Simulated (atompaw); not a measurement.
Building the PAW (atompaw) potential for Tc (Z = 43) (PBEsol, scalar-relativistic).

| Quantity | Value |
| --- | --- |
| Element | Tc (Z = 43) |
| Generator | atompaw 4.2.0.5 |
| Type | PAW |
| Functional | PBEsol |
| Relativity | scalar-relativistic |
| Frozen core | [Ar] 3d10 |
| Valence charge | 15 |
| Reference configuration | 4s2 4p6 4d5 5s1 5p0 (charge +1) |
| Partial waves | 4s (bound): rc 1.30 bohr; 5s (bound): rc 1.90 bohr; 4p (bound): rc 1.90 bohr; 5p (bound, empty): rc 1.90 bohr; 4d (bound): rc 1.90 bohr; 4d channel at -0.3 Ry: rc 1.90 bohr |
| Local potential | vpsmatchnc scheme with l = 3 at 0 Ry, radius 1.45 bohr |
| Core correction | smooth core density matched at 1.75 bohr |
| Augmentation charge | sinc compensation charge, radius 1.60 bohr; PAW radius 1.90 bohr; waves and projectors: custom polynom vanderbiltortho |

All-electron outer shells of the reference configuration (PBEsol, scalar-relativistic, ld1.x):

```
shell  level (eV)  outermost node (bohr)  outermost maximum (bohr)
   3d     -257.42                      –                      0.31
   4s      -80.89                   0.50                      0.95
   4p      -52.89                   0.51                      1.03
   4d      -14.12                   0.50                      1.27
   5s      -11.43                   1.27                      2.62
   5p       -6.84                   1.44                      3.24
```

(1) Estimate the cutoffs (Ry, on a coarse ladder) from which the occupation-weighted sum of valence levels, in a spherical-Bessel basis at the reference potential, stays within 10 and 1 mRy of its value at 400 Ry.

(2) Does the potential have ghost states?

(3) Is the overlap operator S = 1 + Σ q|β⟩⟨β| positive definite (Bessel basis up to 400 Ry)?

Results:

(1) 35 Ry and 55 Ry.

(2) Ghost state, extra bound levels that the all-electron valence spectrum of the same l lacks: s at -92.6 eV. A true bound ghost makes a file unfit for plane-wave use.

(3) Yes: its lowest eigenvalue is 0.62 (s channel).

Timing: the atompaw run behind this needed 2.1 s on one thread (processor not recorded).
